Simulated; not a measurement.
Gas-phase electronic energies from the program, PBE0-D4/def2-TZVP geometries. CCSD(T)/CBS is the MP2 limit (def2-TZVPP, def2-QZVPP) plus CCSD(T) − MP2 in def2-TZVPP, frozen cores. DFT in def2-TZVPP. def2 core potentials past Kr. For Ga, Sn outer-core shells are correlated without core-valence functions, which leaves a few kJ/mol of doubt a bond. Scalar relativity is left out up to krypton. One conformer a species, not always the lowest. Close contacts that the SMILES don't draw, and that count in the energies: Al···S 2.51 Å in `N=CS[CH2][AlH2]`.

Consider the redistribution: `N=C[S][SnH3]` + `[AlH2][CH2][GaH2]` → `[GaH2][SnH3]` + `N=CS[CH2][AlH2]`.

`N=C[S][SnH3]`:

Cartesian coordinates in Å:
```
N 1.713 0.245 -2.091
C 0.938 -0.005 -1.133
S 0.026 1.203 -0.209
Sn -1.133 -0.187 1.391
H 1.776 1.243 -2.296
H 0.793 -1.042 -0.825
H -2.805 0.063 1.197
H -0.630 0.263 2.954
H -0.678 -1.784 1.012
```

`[AlH2][CH2][GaH2]`:

Z-matrix (Å, degrees):
```
C
Ga 1 1.957
Al 1 1.939 2 116.4
H 1 1.095 2 107.2 3 -120.7
H 1 1.095 2 107.2 3 120.6
H 2 1.572 1 119.8 3 89.7
H 2 1.572 1 119.8 3 -89.2
H 3 1.589 1 120.0 2 89.2
H 3 1.589 1 120.1 2 -89.6
```

`[GaH2][SnH3]`:

```xyz
7

Ga    0.223   -0.680   -1.367
Sn   -0.177    0.465    0.954
H     1.476   -1.607   -1.580
H    -0.764   -0.444   -2.567
H    -1.774    1.041    1.161
H     0.154   -0.589    2.260
H     0.862    1.814    1.139
```

`N=CS[CH2][AlH2]`:

Z-matrix (Å, degrees):
```
C
Al 1 1.959
S 1 1.844 2 82.5
H 1 1.089 2 118.8 3 -103.9
H 1 1.089 2 124.7 3 108.2
H 2 1.582 1 117.8 3 91.4
H 2 1.584 1 117.2 3 -88.9
C 3 1.779 1 101.8 2 89.2
N 8 1.254 3 126.0 1 176.7
H 8 1.092 3 113.6 1 -2.8
H 9 1.020 8 113.3 3 0.4
```

CCSD(T)/CBS gives +12.4 kcal/mol.

(1) Another level gave +9.5 kcal/mol. Which?
A. ωB97M-V/def2-TZVPP
B. CCSD(T)/def2-TZVPP
C. PBE0/def2-TZVPP
D. SCS-MP2/def2-TZVPP

Largest T1 diagnostic among the species: 0.015.

Answers

(1) C. PBE0 9.5, ωB97M-V 10.4, CCSD(T)/def2-TZVPP 11.9, SCS-MP2/def2-TZVPP 13.0 kcal/mol.

In def2-TZVPP, CCSD(T) changes the Hartree–Fock value by −2.0 kcal/mol (the triples alone add −0.3 kcal/mol) and MP2 changes it by −0.9 kcal/mol.

CCSD(T)/CBS has its own doubt, a few kJ/mol and more with outer-core shells, so smaller differences from it don't rank the levels.

Wall-clock times of runs on species here (7 to 11 atoms): PBE0-D4/def2-TZVPP single point (4 runs), 1.9 to 3.3 s each on 2 to 4 threads; B97M-V/def2-TZVPP single point (2 runs), 4.9 to 7 s each on 2 threads; wB97M-V/def2-TZVPP single point (4 runs), 6.5 to 12 s each on 2 to 4 threads; PBE0-D4/def2-TZVP relaxation (4 runs), 14 to 53 s each on 2 to 4 threads; PBE0-D4/def2-TZVP vibrational analysis (2 runs), 66 to 72 s each on 2 threads; CCSD(T)/def2-TZVPP single point (4 runs), 35 s to 2.1 min each on 2 to 4 threads. They ran on various Arm Neoverse and Intel Xeon processors. The hosts were shared, and the program was a development build.
